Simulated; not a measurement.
A structure relaxed at PBE-D4/def2-SVP, charge 0, singlet:

Cartesian coordinates in Å:
```
C 3.566 0.913 -0.252
Si 1.432 -2.933 2.493
Si 2.853 3.821 -2.169
Si 1.519 3.384 1.326
Si 0.233 0.045 0.391
Si -0.902 3.040 -1.678
Si -1.013 -0.341 3.981
Si -2.245 -3.877 3.094
Si -3.382 -0.896 0.989
Si 1.574 0.483 -3.161
Si -2.084 -0.501 -2.604
Si -0.909 -3.498 -0.489
Si 3.313 2.798 -0.092
Si 0.827 -0.660 2.553
Si 2.145 -0.143 -0.964
Si -0.380 -4.206 1.692
Si 0.966 2.755 -3.084
Si -0.396 2.304 0.497
Si -1.546 -1.238 -0.437
Si -2.695 1.773 -2.531
Si -2.833 -1.596 3.168
Si -0.203 -0.823 -3.981
H 4.467 0.743 -0.882
H 3.806 0.514 0.759
H 2.626 -3.114 1.588
H 1.816 -3.405 3.875
H 4.021 3.666 -3.114
H 2.614 5.294 -1.949
H 1.773 2.954 2.750
H 1.364 4.885 1.307
H -1.270 4.507 -1.649
H -0.679 -0.783 5.385
H -1.374 1.123 4.020
H -1.921 -4.366 4.484
H -3.413 -4.679 2.575
H -3.737 0.570 0.980
H -4.574 -1.671 0.484
H 2.780 0.344 -4.065
H -3.243 -1.328 -3.114
H 0.293 -3.648 -1.388
H -2.029 -4.336 -1.056
H 4.580 3.407 0.465
H 2.004 0.163 3.027
H 2.562 -1.596 -0.962
H -0.007 -5.671 1.691
H 0.628 3.269 -4.464
H -1.598 2.475 1.395
H -3.914 1.936 -1.657
H -3.045 2.252 -3.920
H -4.022 -1.420 4.084
H 0.168 -2.285 -3.992
H -0.513 -0.405 -5.398
```

Task: Give its formula.

Result: CH₃₀Si₂₁, an alloyed nanocrystal cut from the lattice of silicon (1 C, side).

Task: Summarise the bond lengths by kind (pairs closer than 1.2 times the sum of covalent radii, bridged metal pairs left out).

Result: 27 × Si–Si 2.34 to 2.36 Å; 2 × C–Si 1.91 Å; 28 × H–Si 1.51 Å; 2 × C–H 1.11 Å.

Single mean-field runs in def2-SVP are fitted with def2-universal-jkfit.

Run time: the PBE-D4/def2-SVP relaxation behind this (52 atoms in its input) took 42 s of wall time on one NVIDIA H100 GPU, with 2 threads of AMD EPYC 7R13. Launch command: `dft run in.yaml --threads 2 --pin off --events-out ev --progress --plain --max-ram 32768MiB --backend cuda --devices 0, --max-vram 18GiB`. The host and GPU were shared with other jobs. The program was a development build.
